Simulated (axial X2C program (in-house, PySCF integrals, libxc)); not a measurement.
# Curves of IMtI from open-shell CI on d7 s0 p(π)0

Computed with an axial X2C code built on PySCF integrals: two-component X2C with atomic mean-field Coulomb and Gaunt terms, basis I dyall-v3z, Mt dyall-v3z (cores contracted in-house). Orbitals come from Hartree–Fock averaged over the configuration Mt d7 s0 p(π)0; CI then distributes these electrons over the d, s, p(π) shells of Mt.

Scan along the symmetric stretch (R is each bond); masses I 126.904 u, Mt 278 u (mass number), I 126.904 u. Energies in cm⁻¹ from the lowest point; levels are followed by energy order within each Ω. Lowest level at 2.636 Å: 100% d7.

```csv
R (Å),(1)Ω=5/2,(1)Ω=7/2,(1)Ω=3/2,(1)Ω=1/2,(2)Ω=3/2,(1)Ω=9/2,(2)Ω=1/2
2.451,4042,5522,7096,8415,8750,10258,14450
2.544,629,2041,3144,4330,4701,6325,11110
2.636,0,1339,2091,3146,3687,5168,10596
2.741,1395,2650,3103,3979,4737,6037,11999
2.847,4315,5483,5727,6430,7404,8508,14875
2.966,8689,9758,9848,10383,11596,12461,19192
3.110,14767,15712,15690,16063,17584,18115,25207
```

(1) Fit the curves (1)Ω=5/2, (1)Ω=7/2, (1)Ω=3/2, (1)Ω=9/2 near their minima.

The 7 lowest curves are shown; the next is (3)Ω=1/2, from 11912 cm⁻¹.

Dynamic correlation is missing, so gaps between terms are too wide and other configurations may lie lower; the lowest level listed is that of this model, not necessarily the ground state. For d shells the ligand-field splittings (σ, π, δ) and their order can be off by a thousand cm⁻¹ or more. At most 4 roots were kept for each Ω > 0 (twice that for Ω = 0) within 3.2 eV of the lowest, so higher up levels can be missing between those listed; levels with Ω > 0 are doubly degenerate and listed once, Ω = 0 levels singly. Some active spinors are only partly of the character that their shell is named for, so the shell names and counts are nominal. States that fill the shells left empty in the average are placed too high. The molecule was held linear; bending was not examined.

Results:

(1) From the open-shell CI curves, Te from the lowest:

```csv
level,Te (cm⁻¹),Re (Å),ωe (cm⁻¹)
(1)Ω=5/2,0,2.617,172.3
(1)Ω=7/2,1353,2.621,170.8
(1)Ω=3/2,2129,2.636,169.0
(1)Ω=9/2,5202,2.643,165.9
```

Without dynamic correlation distances can be off by several hundredths of an Å (long for ionic bonds, short for multiple bonds) and the wavenumbers are rough.

Timing: 8 timed runs behind this (inputs of 3 atoms) took 11 s to 3.2 min of wall time each (median 17 s), on one thread of AMD EPYC 7B13 (Zen 3). The hosts were shared with other jobs.
